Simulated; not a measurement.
## Molecular dynamics of H6OSSi3

The input (input.yaml):

```yaml
crystal:
  periodic: [false, false, false]
  atoms:
    - { symbol: O, position_ang: [-1.617627, 2.053212, 1.125857] }
    - { symbol: Si, position_ang: [-0.112793, 1.540073, 0.629158] }
    - { symbol: Si, position_ang: [0.234359, -0.80151, 0.999005] }
    - { symbol: Si, position_ang: [0.923141, -1.00867, -1.226006] }
    - { symbol: S, position_ang: [-0.420919, 0.556438, -1.912725] }
    - { symbol: H, position_ang: [-2.255273, 1.390501, 1.424469] }
    - { symbol: H, position_ang: [0.27247, 1.784615, -0.937728] }
    - { symbol: H, position_ang: [1.116073, -1.173913, 2.14618] }
    - { symbol: H, position_ang: [-1.094611, -1.472278, 1.148963] }
    - { symbol: H, position_ang: [0.660156, -2.275688, -1.966446] }
    - { symbol: H, position_ang: [2.360523, -0.649779, -1.410126] }
basis:
  gaussian: { orbitals: def2-SVP }
hamiltonian:
  xc: b3lyp
  dispersion: d4
md:
  timestep: 0.5
  n_steps: 200
  ensemble: nve
  temperature: 100.0
  initial_velocities: maxwell_boltzmann
  seed: 2883
```

Launched with:

```bash
$ dft run input.yaml --threads 2 --pin off --max-ram 3072MiB --backend cpu --events-out ev --progress --plain --runs-dir out
```

It starts at the highest image of a converged band. Of that band: Neighbouring images differ by up to 1.4 eV, so the band resolves the path poorly. A vibrational analysis at the climbing image gives one clearly imaginary mode, 889i cm⁻¹: a first-order saddle point.

Output, in part (step lines, the closing report, with atoms numbered from 0):

```
md step     0: t =     0.00 fs  T =   100.0 K  F+E_penalty+E_count = -36603.06602268 eV  E_kin = 0.116334 eV  conserved = -36602.94968868 eV  (28 SCF iters)
md step     1: t =     0.50 fs  T =    99.4 K  F+E_penalty+E_count = -36603.06536973 eV  E_kin = 0.115688 eV  conserved = -36602.94968209 eV  (25 SCF iters)
md step     2: t =     1.00 fs  T =    97.9 K  F+E_penalty+E_count = -36603.06352387 eV  E_kin = 0.113860 eV  conserved = -36602.94966408 eV  (25 SCF iters)
md step     3: t =     1.50 fs  T =    95.5 K  F+E_penalty+E_count = -36603.06076875 eV  E_kin = 0.111128 eV  conserved = -36602.94964033 eV  (26 SCF iters)
md step     4: t =     2.00 fs  T =    92.7 K  F+E_penalty+E_count = -36603.05747954 eV  E_kin = 0.107862 eV  conserved = -36602.94961728 eV  (26 SCF iters)
md step     5: t =     2.50 fs  T =    89.8 K  F+E_penalty+E_count = -36603.05402281 eV  E_kin = 0.104423 eV  conserved = -36602.94959950 eV  (26 SCF iters)
md step     6: t =     3.00 fs  T =    86.9 K  F+E_penalty+E_count = -36603.05068350 eV  E_kin = 0.101094 eV  conserved = -36602.94958916 eV  (24 SCF iters)
md step     7: t =     3.50 fs  T =    84.3 K  F+E_penalty+E_count = -36603.04763776 eV  E_kin = 0.098054 eV  conserved = -36602.94958404 eV  (24 SCF iters)
[... lines left out ...]
Total energy: -36604.20300693 eV, -1345.1796492848 hartree
Atom 0 at    -1.742946     2.039837     0.747466 Å, force     0.692283    -0.112673     0.707640 eV/Å
Atom 1 at    -0.180965     1.419606     0.612105 Å, force    -0.275754     0.941788    -2.737228 eV/Å
Atom 2 at     0.439842    -0.841748     1.129874 Å, force    -0.192709    -0.594483    -0.894526 eV/Å
Atom 3 at     0.753444    -1.028623    -1.266515 Å, force     0.776055     0.113321    -0.286027 eV/Å
Atom 4 at    -0.375980     0.645267    -1.810831 Å, force    -0.256921     1.533851     1.877766 eV/Å
Atom 5 at    -1.775221     3.003126     0.858924 Å, force    -0.065066    -0.185885    -0.013635 eV/Å
Atom 6 at     0.830722     2.693488     0.656174 Å, force    -0.807573    -1.445542     0.205149 eV/Å
Atom 7 at     1.615470    -1.116140     2.001338 Å, force    -0.002050     0.141816     0.176921 eV/Å
Atom 8 at    -0.695184    -1.760121     1.497356 Å, force     0.027248     0.428819     0.211116 eV/Å
Atom 9 at     0.341170    -1.997188    -2.325646 Å, force    -0.029631    -0.660756     0.545494 eV/Å
Atom 10 at     2.204486    -0.799141    -1.560256 Å, force     0.134118    -0.160256     0.207329 eV/Å
Dipole moment:     0.140058     0.207327     0.752229 e Å
```

The steps, from the saved trajectory:

| time (fs) | T (K) | potential energy less start (eV) | conserved less start (meV/atom) |
| --- | --- | --- | --- |
| 0.0 | 100 | 0.000 | 0.00 |
| 3.0 | 87 | 0.015 | 0.01 |
| 6.0 | 78 | 0.026 | 0.01 |
| 9.0 | 98 | 0.002 | 0.02 |
| 12.0 | 181 | -0.094 | 0.03 |
| 15.0 | 392 | -0.339 | 0.03 |
| 18.0 | 751 | -0.758 | 0.01 |
| 21.0 | 1152 | -1.224 | -0.08 |
| 24.0 | 1324 | -1.425 | -0.10 |
| 27.0 | 1232 | -1.318 | -0.06 |
| 30.0 | 1073 | -1.132 | -0.05 |
| 33.0 | 912 | -0.945 | -0.05 |
| 36.0 | 719 | -0.721 | -0.04 |
| 39.0 | 609 | -0.592 | 0.07 |
| 42.0 | 927 | -0.963 | -0.04 |
| 45.0 | 1295 | -1.391 | -0.06 |
| 48.0 | 1554 | -1.692 | -0.06 |
| 51.0 | 1710 | -1.874 | -0.10 |
| 54.0 | 1597 | -1.742 | -0.13 |
| 57.0 | 1096 | -1.159 | -0.05 |
| 60.0 | 570 | -0.546 | 0.05 |
| 63.0 | 486 | -0.449 | 0.05 |
| 66.0 | 849 | -0.871 | -0.03 |
| 69.0 | 1271 | -1.363 | -0.08 |
| 72.0 | 1493 | -1.621 | -0.08 |
| 75.0 | 1513 | -1.645 | -0.07 |
| 78.0 | 1360 | -1.467 | -0.06 |
| 81.0 | 1088 | -1.150 | -0.03 |
| 84.0 | 815 | -0.832 | 0.01 |
| 87.0 | 727 | -0.729 | 0.03 |
| 90.0 | 890 | -0.919 | -0.03 |
| 93.0 | 1062 | -1.120 | -0.06 |
| 96.0 | 1120 | -1.187 | -0.05 |
| 99.0 | 1099 | -1.163 | -0.06 |

All steps were run. The conserved energy stayed within 0.13 meV per atom of its start (net change -0.062 meV per atom), so the integration is sound. The system heated up, since it started high on the potential surface and ran downhill. A run of 0.1 ps of so small a system gives no equilibrium averages. The orbitals stay closed-shell, which can raise the energy where a bond breaks towards radicals; this wasn't checked here.

The step under study would form S5–H7 and break Si2–H7. These pairs go: S5–H7 1.71 → 3.43 Å, Si2–H7 1.63 → 1.63 Å. In the last frame they stand as before the step (other bonds may differ from the relaxed reactants and products). It ends as one piece, H6OSSi3. Pairs count as bonded within 1.25 times the sum of covalent radii (0.12 Å more for H–H).

Last frame:

```xyz
11
Properties=species:S:1:pos:R:3
O -1.743 2.040 0.748
Si -0.181 1.420 0.612
Si 0.440 -0.842 1.130
Si 0.753 -1.029 -1.266
S -0.376 0.645 -1.811
H -1.775 3.003 0.859
H 0.831 2.693 0.656
H 1.615 -1.116 2.001
H -0.695 -1.760 1.497
H 0.341 -1.997 -2.326
H 2.204 -0.799 -1.560
```

Run time: 13 min on 2 threads of Arm Neoverse V1 (shared host), peak memory 0.29 GiB.
